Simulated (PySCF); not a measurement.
Screening by computed properties: pick the candidate that meets the target.

Each SMILES stands for a single optimised conformer of the isolated species, non-relativistic unless stated; the electronic structure was computed with PySCF and density fitting.

The conformers computed, where there is a choice (atom-mapped SMILES and torsion angles):
- `[CH:1]#[C:2][CH2:3][SH:4]`: H–S4–C3–C2 -56°
- `[SiH3:1][NH:2][CH:3]1[CH:4]=[CH:5]1`: Si1–N2–C3–C4 -117°
- `[CH3:1][O:2][c:3]1[cH:4][p:5][c:6]([CH3:7])[o:8]1`: C1–O2–C3–C4 180°
- `[OH:1][c:2]1[cH:3][cH:4][cH:5][c:6]([F:7])[cH:8]1`: H–O1–C2–C3 180°
- `[CH:1]#[C:2][P@@:3](=[O:4])([OH:5])[CH:6]1[CH2:7][CH2:8]1`: C2–P3–C6–C7 82°, H–O5–P3–C2 -113°
- `[CH2:1]=[CH:2][CH2:3][C@H:4]([F:5])[C:6](=[O:7])[Cl:8]`: C1–C2–C3–C4 -121°, C2–C3–C4–F5 -176°, C3–C4–C6–O7 -91°
- `[CH3:1][CH2:2][SiH2:3][C:4]#[N:5]`: C1–C2–Si3–C4 58°
- `[O:1]=[CH:2][NH:3][SiH:4]1[CH2:5][CH2:6]1`: O1–C2–N3–Si4 2°, C2–N3–Si4–C5 -152°
- `[CH3:1][O:2][C@@H:3]1[CH:4]=[C:5]([F:6])[C@@H:7]1[Cl:8]`: C1–O2–C3–C4 -176°

(1) Wanted: static isotropic polarisability above 100 au (B3LYP/def2-SVPD) and HOMO energy above -7.3 eV (B3LYP/def2-SVPD), at GFN2-xTB geometries. Which candidate meets both?
A. `P#Cc1ccccc1`
B. `C#C[P@@](=O)(O)C1CC1`
C. `COc1cpc(C)o1`
D. `C#CCS`
E. `C=CC[C@H](F)C(=O)Cl`
F. `[SiH3]NC1C=C1`
G. `Oc1cccc(F)c1`

(2) Wanted: HOMO–LUMO gap between 4.7 eV and 6.3 eV (B3LYP/def2-SVPD) and dipole moment below 2 D (B3LYP/def2-SVPD), at GFN2-xTB geometries. Which candidate meets both?
A. `OC1=CC(F)=CC=C1`
B. `C#C[P@@](=O)(O)C1CC1`
C. `P#Cc1ccccc1`
D. `CC[SiH2]C#N`
E. `O=CN[SiH]1CC1`
F. `C#CCS`
G. `COc1cpc(C)o1`

(3) Wanted: lowest singlet excitation between 4.2 eV and 4.7 eV (TDDFT B3LYP/def2-SVPD) and smallest rotational constant above 1.4 GHz (GFN2-xTB), at GFN2-xTB geometries. Which candidate meets both?
A. `[SiH3]NC1C=C1`
B. `P#Cc1ccccc1`
C. `C=CC[C@H](F)C(=O)Cl`
D. `C#CCS`
E. `O=CN[SiH]1CC1`

(4) Wanted: electronic spatial extent ⟨r²⟩ about the centre of nuclear charge between 1000 bohr² and 1100 bohr² (B3LYP/def2-SVPD) and lowest triplet excitation (Tamm–Dancoff) above 4.9 eV (TDA B3LYP/def2-SVPD), at GFN2-xTB geometries. Which candidate meets both?
A. `C#CCS`
B. `[SiH3]NC1C=C1`
C. `COc1cpc(C)o1`
D. `CO[C@@H]1C=C(F)[C@@H]1Cl`
E. `CC[SiH2]C#N`
F. `c1cc(ccc1)C#P`
G. `C#C[P@@](=O)(O)C1CC1`

Answers

(1) A. Computed values:
| species | static isotropic polarisability | HOMO energy |
| --- | --- | --- |
| C#CCS | 57.0 au | -6.84 eV |
| [SiH3]NC1C=C1 | 68.9 au | -6.13 eV |
| Oc1cccc(F)c1 | 72.8 au | -6.63 eV |
| C=CC[C@H](F)C(=O)Cl | 77.6 au | -7.79 eV |
| C#C[P@@](=O)(O)C1CC1 | 83.4 au | -8.12 eV |
| COc1cpc(C)o1 | 91.6 au | -5.77 eV |
| P#Cc1ccccc1 | 113.8 au | -6.51 eV |

(2) A. Computed values:
```csv
species,HOMO–LUMO gap,dipole moment
P#Cc1ccccc1,4.43 eV,1.77 D
COc1cpc(C)o1,4.98 eV,2.51 D
OC1=CC(F)=CC=C1,5.97 eV,0.86 D
O=CN[SiH]1CC1,6.26 eV,3.20 D
C#CCS,6.41 eV,1.16 D
C#C[P@@](=O)(O)C1CC1,7.51 eV,2.70 D
CC[SiH2]C#N,8.15 eV,4.04 D
```

(3) A. Computed values:
```csv
species,lowest singlet excitation,smallest rotational constant
P#Cc1ccccc1,3.92 eV,0.813 GHz
[SiH3]NC1C=C1,4.58 eV,1.892 GHz
C=CC[C@H](F)C(=O)Cl,4.80 eV,1.042 GHz
C#CCS,5.17 eV,2.835 GHz
O=CN[SiH]1CC1,5.37 eV,1.683 GHz
```

(4) G. Computed values:
```csv
species,electronic spatial extent ⟨r²⟩ about the centre of nuclear charge,lowest triplet excitation (Tamm–Dancoff)
C#CCS,429 bohr²,4.64 eV
CC[SiH2]C#N,652 bohr²,5.98 eV
[SiH3]NC1C=C1,664 bohr²,4.23 eV
C#C[P@@](=O)(O)C1CC1,1087 bohr²,5.07 eV
CO[C@@H]1C=C(F)[C@@H]1Cl,1146 bohr²,4.47 eV
COc1cpc(C)o1,1183 bohr²,2.96 eV
c1cc(ccc1)C#P,1291 bohr²,2.65 eV
```

Time and hardware: 10 timed runs behind this (TDDFT B3LYP/def2-SVPD; inputs of 8 to 15 atoms) needed 6 to 93 s of wall time each (median 39 s), on one thread of various Arm Neoverse processors (where recorded). Some hosts were shared with other jobs.
